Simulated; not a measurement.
Problem. Pa III, configuration [Rn] 5f2 6d1. All-electron calculation, Dirac Kohn-Sham, PBEsol, spin-unpolarised, spherical densities, finite nucleus; open shells fill j = l - 1/2 first; Fermi nuclear charge, rms radius 5.6995 fm. Program: a radial shooting solver on a logarithmic mesh with Libxc functionals.

Spin-orbit splittings of the eigenvalues, e(l+1/2) - e(l-1/2), with zeta = 2 splitting/(2l+1) and mean radii in bohr:

shell  occ.  splitting (eV)  zeta (eV)  <r> j=l-1/2  <r> j=l+1/2
2p        6            3623       2415      0.04661      0.05670
3p        6           832.2      554.8       0.1406       0.1588
3d       10           169.9      67.97       0.1370       0.1424
4p        6           215.8      143.9       0.3243       0.3606
4d       10               ?          ?       0.3579       0.3689
4f       14           10.27      2.933       0.3597       0.3652
5p        6           50.32      33.54       0.7116       0.7911
5d       10           7.415      2.966       0.8918       0.9204
5f        2          0.7184     0.2052        1.530        1.574
6p        6           8.224      5.482        1.692        1.918
6d        1          0.6456     0.2582        2.743        2.847

Estimate the 4d splitting.

Solution. 39.83 eV (zeta = 15.93 eV).

The run behind this needed 0.22 s on one thread (processor not recorded).
